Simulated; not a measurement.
Born–Oppenheimer molecular dynamics of FH5O3Sn (10 atoms, charge 0, multiplicity 1). It starts at the highest image of a converged band. Of that band: A vibrational analysis at the climbing image gives 2 clearly imaginary modes (962i, 99i cm⁻¹): a point of higher order, so a lower path passes nearby.

These are results of RKS r2SCAN-D4/def2-SVP, not measurements.

| Item | Value |
| --- | --- |
| ensemble | NVE (velocity Verlet) |
| time step | 0.5 fs |
| steps asked | 200 |
| starting velocities drawn for | 100 K |
| seed | 2964 |

First frame:

```xyz
10
Properties=species:S:1:pos:R:3
Sn 0.154 0.249 -0.006
H -0.023 -0.199 1.958
O 1.903 -0.167 -0.803
H 1.806 -0.976 -1.331
O -0.928 1.736 -0.703
H -1.676 1.354 -1.190
O -0.954 -1.343 -0.466
H -1.215 -1.845 0.319
F 1.067 1.542 1.404
H 0.510 0.621 2.004
```

Problem. How far do the bonds stretch over the last three quarters of this one trajectory? (Pairs bonded in most of those frames.)

Solution. 
```
  bond  mean (Å)  spread (Å)  shortest  longest
Sn1–O3     1.963       0.023      1.93     2.00
Sn1–O5     1.981       0.021      1.94     2.01
Sn1–O7     1.990       0.053      1.90     2.08
Sn1–F9     1.931       0.092      1.81     2.08
H2–H10     0.759       0.004      0.75     0.77
 O3–H4     0.971       0.002      0.97     0.97
 O5–H6     0.970       0.009      0.96     0.98
 O7–H8     0.969       0.009      0.95     0.98
```

Mean temperature of the second half: 802 K. The conserved energy stayed within 0.038 meV per atom of its start (net change 0.0033 meV per atom), so the integration is sound. The kinetic energy rose, since the run started high on the potential surface and went downhill. It ends in pieces (FH3O3Sn + H2), so much of that is their flight and rotation, not heat. A run of 0.1 ps of so small a system gives no equilibrium averages. The orbitals stay closed-shell, which can raise the energy where a bond breaks towards radicals; this wasn't checked here.

The run took 5.2 min on 4 threads of Arm Neoverse V2, on a shared host, peak memory 0.18 GiB.
